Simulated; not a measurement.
WCp(C6H6) (C11H11W), 23 atoms. Hardware: 4 threads of Intel Xeon on a shared host.

In the def2 sets W takes a core potential; there is no spin–orbit coupling. Correlated methods freeze 11 core orbitals; core or outer-core shells of W are correlated, in sets that lack core-valence functions.

Question: How many basis functions does each of these runs have, and roughly what does it cost? r2SCAN-D4/def2-TZVP, charge 1 triplet at the geometry of the charge 0 doublet, energy, from earlier orbitals; PBE-D4/def2-SVP, charge 0 quartet, relaxation, 13 steps; PBE-D4/def2-TZVP, charge 1 singlet at the geometry of the charge 0 doublet, energy, from earlier orbitals; PBE-QIDH/def2-TZVP, charge 0 quartet, energy, from earlier orbitals; r2SCAN-D4/def2-TZVP, charge 0 quartet, energy, from earlier orbitals; PBE-D4/def2-TZVP, charge 1 triplet at the geometry of the charge 0 doublet, energy, from earlier orbitals; PBE-D4/def2-TZVP, charge 0 doublet, energy and forces, from earlier orbitals; PBE-D4/def2-SVP, charge 0 quartet, energy with a search over starts; HF/def2-TZVP, charge 0 quartet, energy, from earlier orbitals; PBE0-D4/def2-SVP, charge 0 doublet, energy, from earlier orbitals; MP2/def2-SVP, charge 0 quartet, energy, from earlier orbitals; PBE-QIDH/def2-TZVP, charge 0 doublet, energy, from earlier orbitals.

Answer: Other jobs shared the machine, so times can vary by a factor of up to 3. A dash marks memory too small to be measured apart from the calling script's.

```
                                                                                                         run  functions  fitting or Cholesky vectors  wall time  peak host memory (GiB)
   PBE-D4/def2-TZVP, charge 1 singlet at the geometry of the charge 0 doublet, energy, from earlier orbitals        447                         2788       20 s                     1.2
                                         PBE-D4/def2-SVP, charge 0 quartet, energy with a search over starts        241                         2683       29 s                       –
                                               MP2/def2-SVP, charge 0 quartet, energy, from earlier orbitals        241                         2491       33 s                     1.1
                                           PBE0-D4/def2-SVP, charge 0 doublet, energy, from earlier orbitals        241                         2723       37 s                     1.5
                                PBE-D4/def2-TZVP, charge 0 doublet, energy and forces, from earlier orbitals        447                         2788       44 s                     1.4
                                        r2SCAN-D4/def2-TZVP, charge 0 quartet, energy, from earlier orbitals        447                         2788       69 s                     1.5
                                               HF/def2-TZVP, charge 0 quartet, energy, from earlier orbitals        447                         3111       93 s                     3.4
   PBE-D4/def2-TZVP, charge 1 triplet at the geometry of the charge 0 doublet, energy, from earlier orbitals        447                         2788    1.7 min                     1.6
                                         PBE-QIDH/def2-TZVP, charge 0 quartet, energy, from earlier orbitals        447                         3111    2.4 min                     3.5
                                         PBE-QIDH/def2-TZVP, charge 0 doublet, energy, from earlier orbitals        447                         3109    2.9 min                     3.6
                                                     PBE-D4/def2-SVP, charge 0 quartet, relaxation, 13 steps        241                         2683    3.1 min                       –
r2SCAN-D4/def2-TZVP, charge 1 triplet at the geometry of the charge 0 doublet, energy, from earlier orbitals        447                         2788    6.6 min                     1.8
```
